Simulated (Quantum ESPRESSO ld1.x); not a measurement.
The numbers below are computed, except where a source is named.
All-electron atom: Md95+ in [He] 2s2 2p2 (the NIST ground configuration). Code: ld1.x of Quantum ESPRESSO 7.5. Model: Dirac Kohn-Sham, relativistic LDA (MacDonald-Vosko exchange, VWN5 correlation), spin-unpolarised, spherical densities, point nucleus; open shells fill j = l - 1/2 first.

Unscreened Slater integrals over Kohn-Sham orbitals (eV). Large and small components are both included. Empty in this configuration: 2p3/2.

F0(2p1/2,2p1/2): 664.39
F0(2p1/2,2s1/2): 574.98
G1(2p1/2,2s1/2): 271.01
F0(2p1/2,1s1/2): 943.62
G1(2p1/2,1s1/2): 140.25
F0(2p1/2,2p3/2): 568.96
G2(2p1/2,2p3/2): 223.53
F0(2s1/2,2s1/2): 523.36
F0(2s1/2,1s1/2): 781.42
G0(2s1/2,1s1/2): 113.94
F0(2s1/2,2p3/2): 511.23
G1(2s1/2,2p3/2): 288.86
F0(1s1/2,1s1/2): 2232.3
F0(1s1/2,2p3/2): 696.57
G1(1s1/2,2p3/2): 107.47
F0(2p3/2,2p3/2): 510.20
F2(2p3/2,2p3/2): 242.63

Run time: the calculation behind this took 0.59 s of wall time on one thread of Intel Xeon at 2.6 GHz. The host was shared with other jobs.
